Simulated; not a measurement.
Results of a calculation; reference values are marked as such.
Task: Code: a radial shooting solver on a logarithmic mesh with Libxc functionals. Model: scalar-relativistic Kohn-Sham, PBE, spin-polarised, spherical densities, finite nucleus; open shells are filled with parallel spins first (spin-orbit coupling, left out, can overturn this in heavy ions); Fermi nuclear charge, rms radius of each element as measured or else 0.836 A^(1/3) + 0.57 fm. Each species is in its NIST ground configuration. Rank Rf4+, Zr4+, Ti4+, Hf4+ by Delta-SCF ionisation energy (eV), largest first.

Result: Ti4+ 99.339, Zr4+ 80.633, Hf4+ 69.494, Rf4+ 65.644.

Cost: 8 timed runs behind this took 0.11 to 0.38 s of wall time each (median 0.24 s), on one thread (processor not recorded).
